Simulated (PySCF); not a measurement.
Cartesian coordinates in Å; atom numbers follow the order of the lines, from 1:
```xyz
14

C     2.301   -0.299    0.222
C     0.803   -0.251    0.123
C     0.198    0.921   -0.295
C    -1.170    1.095   -0.426
C    -2.081    0.090   -0.143
C    -1.707   -1.164    0.288
P    -0.078   -1.696    0.550
H     2.755   -0.094   -0.748
H     2.661    0.454    0.923
H     2.636   -1.277    0.561
H     0.842    1.758   -0.537
H    -1.541    2.054   -0.760
H    -3.136    0.301   -0.267
H    -2.483   -1.894    0.487
```

- GFN2-xTB geometry
- shieldings: GIAO PBE0/pcSseg-1
- program: PySCF 2.14.0 with density-fitted response routines
- no solvent model, relativity neglected, one averaged value for each set of equivalent atoms, a single conformation

Referencing at the same level of theory: TMS for ¹³C (σref 186.93), ¹H (σref 31.72); ³¹P (σref 318.38) against H3PO4.

```tsv
atoms	nucleus	count	δ (ppm)
C2	¹³C	1	180.7
P7	³¹P	1	?
C4	¹³C	1	134.3
C6	¹³C	1	165.7
H12	¹H	1	7.78
C1	¹³C	1	27.9
H13	¹H	1	7.99
H14	¹H	1	?
C5	¹³C	1	?
H11	¹H	1	?
H8/H9/H10	¹H	3	2.92
C3	¹³C	1	139.6
```

Q: Complete the table.

A: 
- C5: 135.9 ppm, aromatic CH; the aromatic region
- H14: 9.09 ppm, hydrogen on an aromatic CH; ring-current deshielding
- H11: 8.12 ppm, hydrogen on an aromatic CH; aromatic region
- P7: 227.6 ppm, phosphorus bonded to 2 C, in a 6-membered ring

Shifts are as computed. Against solution values, carbons near 30 ppm lie about +3 ppm off and those near 130 ppm about +5 ppm. Of 1211 compounds with measured shifts, 218 miss one by over three times the rms of a fit or turn the order of signals round; such compounds aren't used in these exercises. Experimental scales use liquid or dissolved standards, which lie at an offset from isolated H3PO4.

Timing: the PBE0/pcSseg-1 NMR shielding run behind this (14 atoms in its input) needed 20 s (wall time) on one thread of Arm Neoverse V2, with a peak memory of 0.73 GiB. The host was shared with other jobs, which can slow a run.
